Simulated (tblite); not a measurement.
A geometry optimisation, step by step.

Compound: C₄H₇ClGeO.
Atom-mapped SMILES: `[CH3:1][C:2](=[O:3])[GeH2:4]/[CH:5]=[CH:6]/[Cl:7]` (hydrogens: H8, H9, H10 on C1; H11, H12 on Ge4; H13 on C5; H14 on C6)

Computed with GFN2-xTB (tblite), gas phase: L-BFGS steps from a force-field or distance-geometry start until the largest atomic force falls under 0.01 eV/Å. 8 of its 198 geometries are shown.

Step 0: E = -614.8846 eV, largest atomic force 2.225 eV/Å
```
atom  x, y, z in Å  |  force x, y, z in eV/Å
C1     -2.208    0.523   -0.398   -0.832   0.148  -0.770
C2     -1.157    0.369    0.630   -0.583   1.695   1.319
O3     -1.069    1.154    1.567    0.009  -0.745  -0.824
Ge4     0.114   -1.072    0.522    0.156  -1.824   0.267
C5      1.884   -0.357    0.345    0.702   0.657  -0.744
C6      2.185    0.422   -0.704    0.575  -0.523   1.132
Cl7     3.808    1.087   -0.876   -0.926  -0.203  -0.158
H8     -2.100    1.517   -0.891   -0.225  -0.640   0.370
H9     -3.211    0.466    0.084    0.653   0.208  -0.337
H10    -2.146   -0.273   -1.161    0.014   0.350   0.291
H11     0.036   -1.935    1.819    0.081   0.370  -0.621
H12    -0.211   -1.972   -0.696    0.065   0.198   0.374
H13     2.628   -0.586    1.098   -0.031   0.107  -0.154
H14     1.447    0.657   -1.456    0.341   0.202  -0.144
```

Step 28: E = -615.1013 eV, largest atomic force 0.034 eV/Å
```
atom  x, y, z in Å  |  force x, y, z in eV/Å
C1     -2.252    0.544   -0.414   -0.014  -0.001  -0.008
C2     -1.214    0.405    0.658    0.010   0.003   0.010
O3     -1.114    1.175    1.576    0.001  -0.004   0.019
Ge4     0.114   -1.122    0.535    0.026   0.015  -0.015
C5      1.915   -0.388    0.330   -0.003   0.004   0.013
C6      2.230    0.401   -0.683   -0.008  -0.007   0.010
Cl7     3.780    1.117   -0.889    0.006  -0.007  -0.003
H8     -2.158    1.523   -0.882    0.003   0.007   0.001
H9     -3.240    0.497    0.042   -0.013  -0.005   0.003
H10    -2.154   -0.238   -1.162    0.012  -0.010  -0.008
H11     0.121   -1.955    1.786   -0.013   0.006  -0.009
H12    -0.221   -2.022   -0.634   -0.002  -0.012   0.014
H13     2.653   -0.601    1.091   -0.014   0.000  -0.012
H14     1.537    0.661   -1.470    0.009   0.011  -0.016
```

Step 56: E = -615.1033 eV, largest atomic force 0.016 eV/Å
```
atom  x, y, z in Å  |  force x, y, z in eV/Å
C1     -2.264    0.549   -0.415    0.004   0.001  -0.004
C2     -1.246    0.398    0.675   -0.012  -0.007   0.006
O3     -1.192    1.129    1.628    0.002   0.005   0.002
Ge4     0.116   -1.097    0.538    0.014   0.005   0.000
C5      1.920   -0.374    0.318    0.006  -0.011  -0.005
C6      2.256    0.396   -0.703   -0.005  -0.005  -0.007
Cl7     3.831    1.060   -0.913   -0.002   0.002   0.001
H8     -2.188    1.548   -0.843   -0.002   0.003   0.000
H9     -3.261    0.454    0.013    0.011  -0.004   0.000
H10    -2.124   -0.201   -1.190    0.006   0.001  -0.002
H11     0.130   -1.905    1.804    0.000  -0.004  -0.003
H12    -0.212   -2.026   -0.611   -0.007   0.003   0.006
H13     2.658   -0.602    1.074   -0.010   0.004   0.012
H14     1.575    0.672   -1.494   -0.006   0.006  -0.005
```

Step 84: E = -615.1108 eV, largest atomic force 0.056 eV/Å
```
atom  x, y, z in Å  |  force x, y, z in eV/Å
C1     -2.191    0.582   -0.426    0.016   0.015  -0.004
C2     -1.292    0.402    0.760    0.017   0.003   0.014
O3     -1.351    1.081    1.748    0.008  -0.019  -0.011
Ge4     0.099   -1.067    0.607   -0.020  -0.006  -0.001
C5      1.895   -0.351    0.312    0.003   0.024   0.000
C6      2.233    0.331   -0.768    0.016   0.014  -0.010
Cl7     3.814    0.972   -1.016   -0.035   0.006  -0.015
H8     -2.298    1.639   -0.658   -0.022   0.018  -0.008
H9     -3.180    0.196   -0.178    0.029  -0.018   0.024
H10    -1.802    0.034   -1.282   -0.023   0.041  -0.030
H11     0.171   -1.917    1.842   -0.006   0.007   0.018
H12    -0.291   -1.947   -0.558    0.031  -0.042  -0.006
H13     2.635   -0.503    1.085   -0.024  -0.024   0.027
H14     1.558    0.546   -1.584    0.010  -0.018   0.002
```

Step 113: E = -615.1548 eV, largest atomic force 0.131 eV/Å
```
atom  x, y, z in Å  |  force x, y, z in eV/Å
C1     -2.085    0.708   -0.425   -0.031  -0.102   0.070
C2     -1.275    0.381    0.791   -0.079  -0.003  -0.007
O3     -1.368    0.977    1.829    0.017   0.002   0.032
Ge4     0.068   -1.123    0.650   -0.014  -0.042  -0.046
C5      1.827   -0.341    0.317   -0.039   0.097  -0.079
C6      2.152    0.185   -0.853    0.041  -0.067   0.028
Cl7     3.651    0.978   -1.159   -0.012  -0.012   0.013
H8     -2.640    1.629   -0.275   -0.033   0.034  -0.063
H9     -2.777   -0.115   -0.612    0.024   0.018   0.058
H10    -1.432    0.780   -1.290    0.080   0.055  -0.046
H11     0.129   -1.865    1.953    0.012  -0.008  -0.023
H12    -0.279   -2.084   -0.466    0.007   0.038   0.035
H13     2.511   -0.256    1.148    0.033  -0.006   0.023
H14     1.518    0.144   -1.726   -0.008  -0.004   0.007
```

Step 141: E = -615.1749 eV, largest atomic force 0.074 eV/Å
```
atom  x, y, z in Å  |  force x, y, z in eV/Å
C1     -2.069    0.758   -0.383    0.029   0.037   0.046
C2     -1.369    0.364    0.879    0.006  -0.048  -0.001
O3     -1.570    0.860    1.953   -0.014  -0.015  -0.010
Ge4     0.052   -1.069    0.673   -0.008   0.041  -0.008
C5      1.778   -0.235    0.296   -0.001  -0.035   0.065
C6      2.192    0.030   -0.929    0.021   0.010  -0.042
Cl7     3.701    0.777   -1.288    0.028   0.036   0.011
H8     -2.865    1.475   -0.196   -0.027   0.004   0.015
H9     -2.460   -0.132   -0.871   -0.027  -0.019   0.005
H10    -1.328    1.204   -1.046    0.041   0.006  -0.044
H11     0.195   -1.864    1.938   -0.010   0.013   0.001
H12    -0.281   -2.002   -0.467   -0.003   0.007  -0.004
H13     2.400    0.034    1.139   -0.005   0.010  -0.012
H14     1.624   -0.202   -1.817   -0.031  -0.047  -0.022
```

Step 169: E = -615.1909 eV, largest atomic force 0.046 eV/Å
```
atom  x, y, z in Å  |  force x, y, z in eV/Å
C1     -2.058    0.863   -0.308    0.001   0.007   0.021
C2     -1.472    0.254    0.924   -0.005   0.006   0.026
O3     -1.831    0.510    2.042    0.009  -0.025  -0.037
Ge4     0.057   -1.039    0.635    0.004   0.003   0.020
C5      1.692   -0.068    0.198   -0.001   0.007  -0.013
C6      2.306   -0.187   -0.966    0.009   0.002   0.000
Cl7     3.733    0.684   -1.385   -0.017  -0.002   0.006
H8     -2.942    1.454   -0.081   -0.013   0.008  -0.009
H9     -2.294    0.074   -1.021   -0.021  -0.002  -0.002
H10    -1.297    1.500   -0.759    0.019   0.008  -0.021
H11     0.264   -1.808    1.906    0.006  -0.007   0.014
H12    -0.212   -2.004   -0.493   -0.002  -0.001  -0.005
H13     2.083    0.615    0.939    0.008  -0.001   0.010
H14     1.969   -0.849   -1.749    0.004  -0.003  -0.011
```

Step 197: E = -615.1945 eV, largest atomic force 0.009 eV/Å
```
atom  x, y, z in Å  |  force x, y, z in eV/Å
C1     -2.033    0.853   -0.328   -0.001   0.006   0.000
C2     -1.469    0.242    0.915   -0.006   0.000   0.001
O3     -1.852    0.490    2.026   -0.003   0.004  -0.003
Ge4     0.062   -1.054    0.652    0.008   0.000  -0.003
C5      1.696   -0.078    0.223    0.005   0.005  -0.005
C6      2.277   -0.136   -0.963   -0.001  -0.003   0.008
Cl7     3.694    0.753   -1.373   -0.005  -0.002   0.000
H8     -2.807    1.583   -0.102    0.003  -0.003   0.002
H9     -2.442    0.057   -0.949    0.004   0.000   0.005
H10    -1.222    1.323   -0.883   -0.001  -0.003   0.000
H11     0.263   -1.819    1.926   -0.004  -0.004   0.004
H12    -0.197   -2.019   -0.479    0.000  -0.003  -0.002
H13     2.115    0.560    0.990   -0.002  -0.001  -0.006
H14     1.915   -0.754   -1.771    0.003   0.005  -0.002
```

Question: Summarise the path.

Answer: The energy falls by 7.15 kcal/mol from step 0 to step 197; nine tenths of that is first reached at step 121. It rises by more than 0.2 meV at steps 75, 79, 82, 85, 88, 91, 94 and 114 and others. The largest force goes from 2.225 to 0.009 eV/Å. Among the bonds C2–Ge4 changes most, from 1.924 to 2.023 Å; the atoms move by 0.959 Å rms after alignment.

Question: Follow the three bonds and two angles with the largest change from start to end.

Answer: 
```csv
step,E above end (kcal/mol),largest force (eV/Å),C2–Ge4 (Å),Ge4–H11 (Å),Ge4–H12 (Å),Cl7–C6–H14 (°),C1–C2–Ge4 (°)
0,7.15,2.225,1.924,1.561,1.549,118.7,120.6
9,2.32,0.126,2.012,1.504,1.516,111.8,118.3
17,2.18,0.035,2.026,1.502,1.513,112.9,118.4
26,2.15,0.030,2.028,1.503,1.513,112.9,118.7
34,2.13,0.037,2.026,1.503,1.513,112.8,118.7
43,2.12,0.018,2.027,1.503,1.514,112.9,118.6
51,2.11,0.026,2.027,1.502,1.512,112.8,118.8
60,2.10,0.014,2.028,1.502,1.513,112.9,118.7
69,2.08,0.065,2.028,1.502,1.512,112.6,118.0
77,2.02,0.100,2.027,1.503,1.513,113.0,116.9
86,1.90,0.067,2.029,1.501,1.511,113.0,115.8
94,1.71,0.564,2.027,1.500,1.511,113.0,114.7
103,1.15,0.154,2.025,1.500,1.509,112.9,117.3
111,1.02,0.066,2.022,1.501,1.512,112.8,117.9
120,0.73,0.082,2.023,1.501,1.510,112.6,115.6
128,0.60,0.047,2.029,1.501,1.511,113.0,115.4
137,0.50,0.089,2.022,1.501,1.511,112.8,115.4
146,0.40,0.085,2.027,1.501,1.511,113.3,115.8
154,0.24,0.107,2.023,1.501,1.508,113.0,116.8
163,0.12,0.117,2.020,1.503,1.509,113.1,116.2
171,0.08,0.038,2.024,1.501,1.510,113.2,116.3
180,0.06,0.036,2.024,1.501,1.509,113.1,116.6
188,0.02,0.062,2.024,1.500,1.511,113.1,116.0
197,0.00,0.009,2.023,1.500,1.509,113.1,116.0
```

The cost below is that of the whole relaxation. On one thread of an Arm Neoverse V2, on a shared host, this took 1.1 s wall.
